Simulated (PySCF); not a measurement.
C2H11NSi3.
Z-matrix (Å and degrees, PBE0-D3(BJ)/def2-SVP geometry), rows numbered from 1:
```
Si
N   1  1.7396
Si  2  1.7425  1  127.56
C   3  1.9011  2  113.02  1   -28.30
Si  4  1.9055  3   88.24  2   114.65
C   5  1.9028  4   91.60  3     4.42
H   1  1.4980  2  113.89  3    94.98
H   1  1.4952  2  108.16  3   -24.72
H   1  1.4951  2  109.79  3  -144.25
H   2  1.0157  1  116.44  3   179.10
H   3  1.4970  2  107.64  1  -156.55
H   4  1.1009  3  116.94  2    -4.17
H   4  1.1019  3  113.10  2  -130.06
H   5  1.4959  4  113.02  3  -111.79
H   5  1.4965  4  114.49  3   122.84
H   6  1.1016  3  114.45  2   131.42
H   6  1.1008  3  115.08  2     5.17
```

Computed with PySCF at PBE0/pcSseg-1 and B3LYP/def2-SVPD, non-relativistic, on one gas-phase PBE0-D3(BJ)/def2-SVP geometry that isn't relaxed in the solvent. The solvent is an IEF-PCM continuum (cavity from Bondi-type radii × 1.2). Specific hydrogen bonds and non-electrostatic terms are outside this model.

Gas phase at PBE0/pcSseg-1: HOMO -7.20 eV, LUMO 0.20 eV, dipole 1.05 D.

Q: What does the continuum do to the energy, the frontier levels and the dipole at PBE0/pcSseg-1 in chloroform and acetone?

A: 
| solvent | ε | E(solvent) − E(gas) (kJ/mol) | polarisation term (kJ/mol) | distortion of the solute (kJ/mol) | HOMO (eV) | LUMO (eV) | dipole (D) |
| --- | --- | --- | --- | --- | --- | --- | --- |
| chloroform | 4.711 | -6.25 | -6.62 | 0.37 | -7.10 | 0.34 | 1.27 |
| acetone | 20.49 | -8.47 | -9.14 | 0.67 | -7.08 | 0.37 | 1.36 |

The polarisation term is half the interaction of the solute with the surface charges that it induces; the rest is the cost of distorting the solute's density. The sum is the electrostatic part of solvation alone. From chloroform to acetone the lowering changes by a factor 1.36, Onsager's factor (ε − 1)/(2ε + 1) by 1.30 and ε itself by 4.3.

Q: Which radius a makes the point-dipole formula ΔE = −[(ε − 1)/(2ε + 1)]·μ²/a³ give the value in acetone, with the gas-phase dipole?

A: μ = 0.412 au and |ΔE| = 0.00323 Eh give a = 1.53 Å; the farthest nucleus lies 3.73 Å from the centroid of the nuclei, so such a sphere wouldn't even hold the nuclei. The formula assumes a rigid point dipole at the centre of a sphere.

Q: Which Hirshfeld charges (PBE0/pcSseg-1) respond most in acetone (means over atoms taken as equivalent)?

A: 
| atoms | environment | gas (e) | solvent (e) | change |
| --- | --- | --- | --- | --- |
| H10 | N–H hydrogen | +0.121 | +0.131 | +0.010 |
| H14 | Si–H hydrogen | -0.080 | -0.085 | -0.005 |
| H15 | Si–H hydrogen | -0.081 | -0.084 | -0.003 |
| H13/H16 | methylene hydrogen | +0.040 | +0.042 | +0.002 |
| H7/H8/H9 | Si–H hydrogen | -0.081 | -0.083 | -0.002 |
| H11 | Si–H hydrogen | -0.086 | -0.087 | -0.001 |
| Si5 | SiH2 silicon | +0.327 | +0.326 | -0.001 |
| Si1 | SiH3 silicon | +0.348 | +0.349 | +0.001 |

Q: Which Mayer bond orders change most in acetone?

A: 
```json
{"bond": "N2–H10", "length (Å)": "1.016", "gas": "0.914", "solvent": "0.903", "change": "-0.011"}
{"bond": "Si1–N2", "length (Å)": "1.740", "gas": "0.965", "solvent": "0.975", "change": "+0.010"}
{"bond": "N2–Si3", "length (Å)": "1.742", "gas": "0.945", "solvent": "0.955", "change": "+0.010"}
{"bond": "C4–Si5", "length (Å)": "1.905", "gas": "0.906", "solvent": "0.913", "change": "+0.007"}
{"bond": "Si5–C6", "length (Å)": "1.903", "gas": "0.920", "solvent": "0.925", "change": "+0.005"}
{"bond": "Si5–H14", "length (Å)": "1.496", "gas": "0.949", "solvent": "0.944", "change": "-0.005"}
{"bond": "C4–H12", "length (Å)": "1.101", "gas": "0.934", "solvent": "0.930", "change": "-0.004"}
{"bond": "Si1–H7", "length (Å)": "1.498", "gas": "0.909", "solvent": "0.906", "change": "-0.003"}
```

Q: How do the nuclear quadrupole coupling constants eQVzz/h respond in acetone?

A: 
```tsv
nucleus	Q (barn)	gas (MHz)	solvent (MHz)	η gas	η solvent
14N at N2	0.02044	-3.83	-3.70	0.38	0.33
```

Gas phase at B3LYP/def2-SVPD: HOMO -6.99 eV, LUMO -0.25 eV, dipole 1.04 D.

Q: What does the continuum do to the energy, the frontier levels and the dipole at B3LYP/def2-SVPD in acetone?

A: 
| solvent | ε | E(solvent) − E(gas) (kJ/mol) | polarisation term (kJ/mol) | distortion of the solute (kJ/mol) | HOMO (eV) | LUMO (eV) | dipole (D) |
| --- | --- | --- | --- | --- | --- | --- | --- |
| acetone | 20.49 | -8.16 | -9.02 | 0.86 | -6.84 | -0.03 | 1.41 |

Q: How does the static polarisability (B3LYP/def2-SVPD, frozen core, with the continuum's full static response) change?

A: 
| medium | isotropic (au) | principal values (au) | ⟨r²⟩ of the electrons (bohr²) |
| --- | --- | --- | --- |
| gas | 109.2 | 98.0, 105.3, 124.3 | 1280.5 |
| acetone | 149.4 | 138.3, 145.5, 164.2 | 1280.9 |

The isotropic value in acetone is 1.37 times the gas-phase one; no cavity-field correction is applied. ⟨r²⟩ is taken about the centre of nuclear charge.

Time: 45 s of wall time; peak memory 1.0 GiB. Hardware: one thread of an Arm Neoverse N1, shared host with 64 logical CPUs at a one-minute load of 57. This is the whole shielding run at PBE0/pcSseg-1 in acetone, SCF included.
